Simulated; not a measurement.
A geometry optimisation was started from the structure below. C2H7F2Si2 (charge +1), drawn as [CH2+][Si@@H](F)C[SiH2]F.

```xyz
13

Si    -1.9836     0.7113     0.3050
C      2.3788    -0.7726    -0.5101
F      0.6823    -1.0626     1.7996
Si     0.6529    -0.8306     0.1293
C     -0.2074     0.7792    -0.2693
F     -2.0344     0.5282     1.9808
H     -2.6657    -0.4231    -0.3357
H     -2.6614     1.9614    -0.0681
H      3.2142    -0.8792     0.1728
H      2.5586    -0.6282    -1.5696
H     -0.0651    -1.9435    -0.5096
H      0.3148     1.6146     0.2407
H     -0.1840     0.9451    -1.3659
```
Charge +1, spin multiplicity 1.

Method: B3LYP (VWN5)-D3(BJ)/def2-TZVP, restricted.

After 30 energy evaluations the energy has fallen by 310.9 kJ/mol and it rearranges, SMILES F[Si@@H]1CC[SiH2][F+]1. Against the intended bonding: No longer counted as bonds: Si4–C5 (1.87 → 2.78 Å). Newly counted as bonds: C2–C5 (3.03 → 1.56 Å), Si4–F6 (3.53 → 1.77 Å). The end point (C1): minimum.

Final geometry:
```xyz
13

Si    -1.4632     0.8162    -0.2349
C      1.0884    -0.3194    -0.4701
F      0.7461    -0.9164     2.3261
Si     0.3706    -1.3677     0.8703
C      0.3686     1.0655    -0.4753
F     -1.2671    -0.7036     0.7312
H     -2.2321     0.3015    -1.3727
H     -2.1907     1.6724     0.7050
H      2.1659    -0.1946    -0.3455
H      0.9424    -0.8370    -1.4236
H      0.1506    -2.8067     0.7655
H      0.7486     1.6953     0.3326
H      0.5718     1.5944    -1.4088
```

Bonds are judged by distance (1.2 times the sum of covalent radii, 1.32 for bridging hydrogen, 1.5 where pieces are held stiffly; atoms across a flat four-ring of two O, N, S or halogen bridges, and doubly bridged s-block atoms, are not joined).
